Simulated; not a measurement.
Relaxation of CH3F (start shape: seesaw, trans F/H). Method: Hartree-Fock/def2-TZVP, restricted as run.

Input:
```yaml
crystal:
  periodic: [false, false, false]
  atoms:
    - { symbol: C, position_ang: [-0.1113, -0.1928, -0.0541] }
    - { symbol: F, position_ang: [-0.1113, -0.1928, 1.3295] }
    - { symbol: H, position_ang: [-0.1113, -0.1928, -1.1672] }
    - { symbol: H, position_ang: [1.0018, -0.1928, -0.0541] }
    - { symbol: H, position_ang: [-0.6679, 0.7712, -0.0541] }
basis:
  gaussian: { orbitals: def2-TZVP }
hamiltonian:
  xc: hf
magnetization:
  spin_polarized: false
relax:
  f_tol: 0.004
  max_steps: 150
  escape_saddle: false
```

Output:

```
[...]
integrals: 0.01 GiB planned
562 factors; their error is unknown
mean field: 0.10 GiB planned
mean field evaluation 1: about -3779.2653 eV, gradient 2.1e1 eV
mean field evaluation 2: about -3780.0205 eV, gradient 1.1e1 eV
mean field evaluation 4: about -3780.1974 eV, gradient 4.9e-1 eV
mean field evaluation 8: about -3780.2699 eV, gradient 4.2e-1 eV
mean field -3780.27011414 eV, -138.9223643355 hartree, gradient 2.5e-5 eV, S^2 0.000000; 0 other end points of the search recorded, 0 dependent functions left out
the calculation of the forces begins
reference -3780.27011414 eV, -138.9223643355 hartree; 9, 9 occupied and 71, 71 virtual orbitals, 562 factors
relax step   1: F+E_penalty+E_count = -3780.27011414 eV  Δ(F+E_penalty+E_count) = +0.000e0 eV  max|allowed force component| = 7.211e0 eV/Å  Δτ_max = 0.0000 Å  (34 SCF iters, accepted)
these checks for a lower state are left out or cut short: starts, cluster_reference, orbital_swaps, neighbouring_geometries, increment
integrals: 0.01 GiB planned
562 factors; their error is unknown
mean field: 0.10 GiB planned
mean field evaluation 16: about -3782.9878 eV, gradient 5.4e-1 eV
mean field -3783.05478127 eV, -139.0246989652 hartree, gradient 1.5e-5 eV, S^2 0.000000; 0 other end points of the search recorded, 0 dependent functions left out
the calculation of the forces begins
reference -3783.05478127 eV, -139.0246989652 hartree; 9, 9 occupied and 71, 71 virtual orbitals, 562 factors
relax step   2: F+E_penalty+E_count = -3783.05478127 eV  Δ(F+E_penalty+E_count) = -2.785e0 eV  max|allowed force component| = 3.709e0 eV/Å  Δτ_max = 0.1949 Å  (34 SCF iters, accepted)
these checks for a lower state are left out or cut short: starts, cluster_reference, orbital_swaps, neighbouring_geometries, increment
integrals: 0.01 GiB planned
562 factors; their error is unknown
mean field: 0.10 GiB planned
mean field -3784.45225011 eV, -139.0760549976 hartree, gradient 1.5e-5 eV, S^2 0.000000; 0 other end points of the search recorded, 0 dependent functions left out
the calculation of the forces begins
reference -3784.45225011 eV, -139.0760549976 hartree; 9, 9 occupied and 71, 71 virtual orbitals, 562 factors
relax step   3: F+E_penalty+E_count = -3784.45225011 eV  Δ(F+E_penalty+E_count) = -1.397e0 eV  max|allowed force component| = 2.986e0 eV/Å  Δτ_max = 0.1953 Å  (34 SCF iters, accepted)
these checks for a lower state are left out or cut short: starts, cluster_reference, orbital_swaps, neighbouring_geometries, increment
integrals: 0.01 GiB planned
562 factors; their error is unknown
mean field: 0.10 GiB planned
mean field evaluation 32: about -3785.0812 eV, gradient 4.0e-1 eV
mean field -3785.08131640 eV, -139.0991727574 hartree, gradient 1.3e-5 eV, S^2 0.000000; 0 other end points of the search recorded, 0 dependent functions left out
the calculation of the forces begins
reference -3785.08131640 eV, -139.0991727574 hartree; 9, 9 occupied and 71, 71 virtual orbitals, 562 factors
relax step   4: F+E_penalty+E_count = -3785.08131640 eV  Δ(F+E_penalty+E_count) = -6.291e-1 eV  max|allowed force component| = 2.019e0 eV/Å  Δτ_max = 0.1997 Å  (32 SCF iters, accepted)
these checks for a lower state are left out or cut short: starts, cluster_reference, orbital_swaps, neighbouring_geometries, increment
integrals: 0.01 GiB planned
562 factors; their error is unknown
mean field: 0.10 GiB planned
mean field -3785.14612676 eV, -139.1015544942 hartree, gradient 1.5e-5 eV, S^2 0.000000; 0 other end points of the search recorded, 0 dependent functions left out
the calculation of the forces begins
reference -3785.14612676 eV, -139.1015544942 hartree; 9, 9 occupied and 71, 71 virtual orbitals, 562 factors
relax step   5: F+E_penalty+E_count = -3785.14612676 eV  Δ(F+E_penalty+E_count) = -6.481e-2 eV  max|allowed force component| = 1.524e-1 eV/Å  Δτ_max = 0.0363 Å  (27 SCF iters, accepted)
these checks for a lower state are left out or cut short: starts, cluster_reference, orbital_swaps, neighbouring_geometries, increment
integrals: 0.01 GiB planned
562 factors; their error is unknown
mean field: 0.10 GiB planned
mean field -3785.14701914 eV, -139.1015872885 hartree, gradient 1.4e-5 eV, S^2 0.000000; 0 other end points of the search recorded, 0 dependent functions left out
the calculation of the forces begins
reference -3785.14701914 eV, -139.1015872885 hartree; 9, 9 occupied and 71, 71 virtual orbitals, 562 factors
relax step   6: F+E_penalty+E_count = -3785.14701914 eV  Δ(F+E_penalty+E_count) = -8.924e-4 eV  max|allowed force component| = 4.633e-2 eV/Å  Δτ_max = 0.0040 Å  (28 SCF iters, accepted)
these checks for a lower state are left out or cut short: starts, cluster_reference, orbital_swaps, neighbouring_geometries, increment
integrals: 0.01 GiB planned
562 factors; their error is unknown
mean field: 0.10 GiB planned
mean field -3785.14716048 eV, -139.1015924829 hartree, gradient 1.4e-5 eV, S^2 0.000000; 0 other end points of the search recorded, 0 dependent functions left out
the calculation of the forces begins
reference -3785.14716048 eV, -139.1015924829 hartree; 9, 9 occupied and 71, 71 virtual orbitals, 562 factors
relax step   7: F+E_penalty+E_count = -3785.14716048 eV  Δ(F+E_penalty+E_count) = -1.413e-4 eV  max|allowed force component| = 1.188e-2 eV/Å  Δτ_max = 0.0018 Å  (27 SCF iters, accepted)
these checks for a lower state are left out or cut short: starts, cluster_reference, orbital_swaps, neighbouring_geometries, increment
integrals: 0.01 GiB planned
562 factors; their error is unknown
mean field: 0.10 GiB planned
mean field -3785.14716295 eV, -139.1015925736 hartree, gradient 1.4e-5 eV, S^2 0.000000; 0 other end points of the search recorded, 0 dependent functions left out
the calculation of the forces begins
reference -3785.14716295 eV, -139.1015925736 hartree; 9, 9 occupied and 71, 71 virtual orbitals, 562 factors
relax step   8: F+E_penalty+E_count = -3785.14716295 eV  Δ(F+E_penalty+E_count) = -2.469e-6 eV  max|allowed force component| = 3.522e-4 eV/Å  Δτ_max = 0.0003 Å  (27 SCF iters, accepted)
integrals: 0.01 GiB planned
562 factors; their error is unknown
mean field: 0.10 GiB planned
mean field evaluation 64: about -3785.1472 eV, gradient 3.3e-3 eV
mean field -3785.14716295 eV, -139.1015925736 hartree, gradient 1.4e-5 eV, S^2 0.000000; 1 other end points of the search recorded, 0 dependent functions left out
the calculation of the forces begins
reference -3785.14716295 eV, -139.1015925736 hartree; 9, 9 occupied and 71, 71 virtual orbitals, 562 factors
Total energy: -3785.14716295 eV, -139.1015925736 hartree
Atom 0 at     0.015423     0.026715    -0.053378 Å, force    -0.000058    -0.000101     0.000352 eV/Å
Atom 1 at    -0.324961    -0.562870     1.124807 Å, force     0.000009     0.000016    -0.000239 eV/Å
Atom 2 at    -0.339758    -0.588497    -0.869057 Å, force    -0.000183    -0.000317    -0.000155 eV/Å
Atom 3 at     1.092051     0.119281    -0.101186 Å, force     0.000118     0.000200     0.000021 eV/Å
Atom 4 at    -0.442756     1.005371    -0.101185 Å, force     0.000114     0.000202     0.000020 eV/Å
Dipole moment:     0.102085     0.176823    -0.353357 e Å
```

Vibrations at the relaxed geometry, end of the output:

```
integrals: 0.01 GiB planned
562 factors; their error is unknown
mean field: 0.10 GiB planned
mean field -3785.14714207 eV, -139.1015918061 hartree, gradient 2.6e-6 eV, S^2 0.000000; 0 other end points of the search recorded, 0 dependent functions left out
the calculation of the forces begins
reference -3785.14714207 eV, -139.1015918061 hartree; 9, 9 occupied and 71, 71 virtual orbitals, 562 factors
Total energy: -3785.14716295 eV, -139.1015925736 hartree
Atom 0 at     0.015423     0.026715    -0.053378 Å, force    -0.000058    -0.000100     0.000354 eV/Å
Atom 1 at    -0.324961    -0.562870     1.124807 Å, force     0.000009     0.000016    -0.000239 eV/Å
Atom 2 at    -0.339758    -0.588497    -0.869057 Å, force    -0.000183    -0.000318    -0.000156 eV/Å
Atom 3 at     1.092051     0.119281    -0.101186 Å, force     0.000118     0.000200     0.000020 eV/Å
Atom 4 at    -0.442756     1.005372    -0.101185 Å, force     0.000114     0.000202     0.000020 eV/Å
Dipole moment:     0.102085     0.176823    -0.353357 e Å
Vibrations: 1168.32 1306.23 1306.27 1617.38 1618.15 1618.16 3184.58 3261.89 3261.91 cm⁻¹, zero-point energy 1.137115 eV
```

Outcome: the intended bonds are there, in a shape that is tetrahedral; minimum. Bonds are judged by distance (1.2 times the sum of covalent radii, 1.32 for bridging hydrogen, 1.5 where pieces are held stiffly; atoms across a flat four-ring of two O, N, S or halogen bridges, and doubly bridged s-block atoms, are not joined).
